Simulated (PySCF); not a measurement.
CH12GeO3Si3

The system: CH12GeO3Si3, a molecule; neutral, singlet. The structure, one conformer, was relaxed in the gas phase by PBE0-D3(BJ)/def2-SVP. No frequency run checks that it is a minimum.

SMILES: [CH3][Ge]([O][SiH3])([O][SiH3])[O][SiH3]

```tsv
atom	x (Å)	y (Å)	z (Å)
Ge1	0.089	0.462	-0.975
O2	-1.218	1.225	-0.072
Si3	-1.573	1.427	1.541
O4	-0.328	-1.238	-1.166
Si5	-1.035	-2.409	-0.221
O6	1.527	0.547	0.035
Si7	2.251	-0.289	1.275
C8	0.364	1.310	-2.664
H9	-2.878	2.139	1.635
H10	-0.517	2.229	2.229
H11	-1.683	0.099	2.222
H12	-2.482	-2.115	0.005
H13	-0.353	-2.489	1.109
H14	-0.895	-3.714	-0.926
H15	3.482	0.453	1.670
H16	2.620	-1.671	0.845
H17	1.332	-0.382	2.452
H18	1.108	0.747	-3.243
H19	-0.584	1.341	-3.217
H20	0.726	2.335	-2.502
```

Shieldings: GIAO PBE0/pcSseg-1. Shifts are against computed references at the same level: C TMS (σ 184.4 ppm), H TMS (σ 31.27 ppm), Si TMS (σ 352.0 ppm). Core levels by delta-SCF with SCAN, pcX-2 on the ionised atom and pcseg-1 elsewhere, spin-free X2C (2p3/2 is the spin-free 2p value less a third of a first-order spin-orbit splitting); from the vacuum level, for chosen atoms.

**Question.** Give the shieldings and core levels atom by atom.

**Answer.** 
```
      atoms    bonded to  σ (ppm)  δ (ppm)  core level (eV)
        Ge1    1 C + 3 O   1326.7        -                -
         O2  1 Ge + 1 Si    280.9        -        1s 537.41
        Si3    1 O + 3 H    386.8    -34.8     2p3/2 107.31
         O4  1 Ge + 1 Si    281.5        -        1s 537.42
        Si5    1 O + 3 H    387.0    -35.0                -
         O6  1 Ge + 1 Si    284.1        -        1s 537.42
        Si7    1 O + 3 H    387.0    -35.0                -
         C8   1 Ge + 3 H    186.6     -2.2        1s 290.97
 H9 H10 H11         1 Si    26.12     5.15                -
H12 H13 H14         1 Si    26.10     5.17                -
H15 H16 H17         1 Si    26.08     5.18                -
H18 H19 H20          1 C    30.67     0.59                -
```

Values are those of this one static structure, with the three H of a rotating XH3 group averaged; atoms that internal rotation interchanges would show their mean in an NMR spectrum.

**Question.** By CAM-B3LYP/def2-SVPD (TDDFT singlets, Tamm-Dancoff triplets, ionisation by delta-SCF), where does absorption start, and what does vertical ionisation take?

**Answer.** The lowest singlet lies at 7.25 eV (f 0.006), the strongest of the first 6 at 7.84 eV (f 0.021), the lowest triplet at 6.89 eV; vertical ionisation takes 10.63 eV.

Shieldings and excitations lack spin-orbit coupling, which matters at and next to atoms heavier than Zn.

The 3 runs behind this took 16 min in all, one thread each of Arm Neoverse V2 on a shared host, launched as `OMP_NUM_THREADS=1 python cluster_run.py task.json out`.
